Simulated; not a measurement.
Reactions of CH4ClInO (`[CH3][In]([OH])[Cl]`).

Isolated molecules relaxed with PBE0-D4/def2-TZVP; ΔE leaves out vibrations. CCSD(T)/CBS is the MP2 limit (def2-TZVPP, def2-QZVPP) plus CCSD(T) − MP2 in def2-TZVPP, frozen cores. This one scheme is used for every species. Elements past krypton have def2 core potentials. For In outer-core shells are correlated without core-valence functions, which leaves a few kJ/mol of doubt a bond. One conformer a species, not always the lowest.

(1) Order these by ΔE at CCSD(T)/CBS, lowest first. (An estimate is asked.)
A. `[CH3][In]([OH])[Cl]` + CH₃OH → `C[O][In]([CH3])[Cl]` + H₂O
B. `[CH3][In]([OH])[Cl]` + `CNC(C)=S` → `C[NH][In]([CH3])[Cl]` + `CC(O)=S`
C. `[CH3][In]([OH])[Cl]` + `NCCN` → `CC(N)CN` + `[OH][InH][Cl]`
D. `[CH3][In]([OH])[Cl]` + H₂ → `[OH][InH][Cl]` + CH₄

Largest T1 diagnostic: 0.017, for `CC(O)=S`.

Results:

(1) D (-38.7 kJ/mol), A (-7.1 kJ/mol), C (+14.3 kJ/mol), B (+48.5 kJ/mol).

Wall-clock times of runs on species here: PBE0-D4/def2-TZVP vibrational analysis (9 runs), 0.15 s to 2 min each. They ran on 2 to 4 threads of various AMD EPYC, Arm Neoverse and Intel Xeon processors (where recorded). Some shared hosts; development build.
